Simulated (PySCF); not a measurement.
From one molecule to another.

First species: C7H9OP.
SMILES with atom numbers: `[cH:1]1[cH:2][o:3][c:4]([PH:5][CH:6]2[CH2:7][CH2:8]2)[cH:9]1` (hydrogens: H10 on C1; H11 on C2; H12 on P5; H13 on C6; H14, H15 on C7; H16, H17 on C8; H18 on C9)

Second species: (Z)-3-methyl-2-hexene, C7H14.
Numbering: `[CH3:1]/[CH:2]=[C:3](/[CH3:4])[CH2:5][CH2:6][CH3:7]` (hydrogens: H8, H9, H10 on C1; H11 on C2; H12, H13, H14 on C4; H15, H16 on C5; H17, H18 on C6; H19, H20, H21 on C7)

Levels: PBE0/pcSseg-1 for dipole moment, HOMO energy, LUMO energy and HOMO–LUMO gap; GFN2-xTB for rotational constant A and rotational constant C. Geometries: GFN2-xTB. All species are isolated and taken at one optimised geometry, non-relativistic unless stated; the electronic structure was computed with PySCF and density fitting.

Dipoles, sizes and rotational constants follow the conformer. The torsions of the flexible species, by atom-mapped SMILES:
- `[cH:1]1[cH:2][o:3][c:4]([PH:5][CH:6]2[CH2:7][CH2:8]2)[cH:9]1`: O3–C4–P5–C6 109°, C4–P5–C6–C7 93°
- `[CH3:1]/[CH:2]=[C:3](/[CH3:4])[CH2:5][CH2:6][CH3:7]`: C2–C3–C5–C6 -85°, C3–C5–C6–C7 180°

```json
{"property": "dipole moment", "column X": "1.41 D", "column Y": "0.23 D"}
{"property": "HOMO energy", "column X": "-6.24 eV", "column Y": "-6.58 eV"}
{"property": "LUMO energy", "column X": "-0.03 eV", "column Y": "0.91 eV"}
{"property": "HOMO–LUMO gap", "column X": "6.21 eV", "column Y": "7.49 eV"}
{"property": "rotational constant A", "column X": "3.541 GHz", "column Y": "3.275 GHz"}
{"property": "rotational constant C", "column X": "0.726 GHz", "column Y": "1.205 GHz"}
```

Q: Which column belongs to which species?

A: Column X is the first species and column Y the second. The first has 18 atoms and 74 electrons, the second 21 and 56.

Q: How does each property change from the first species to the second?

A: dipole moment -1.18 D; HOMO energy -0.34 eV; LUMO energy +0.94 eV; HOMO–LUMO gap +1.28 eV; rotational constant A -0.266 GHz; rotational constant C +0.479 GHz.

On the first: The dipole matches unit charges of opposite sign 0.29 Å apart (1 e·Å = 4.8032 D). A dipole of 1.41 D is allowed in C1, and pure rotational transitions are dipole-allowed.

On the second: The dipole matches unit charges of opposite sign 0.05 Å apart (1 e·Å = 4.8032 D).

Of two timed runs behind this (PBE0/pcSseg-1 NMR shielding; inputs of 18 to 21 atoms), the shorter took 65 s of wall time and the longer 1.7 min, on one thread of Arm Neoverse N1 (where recorded). Some hosts were shared, so the times are rough.
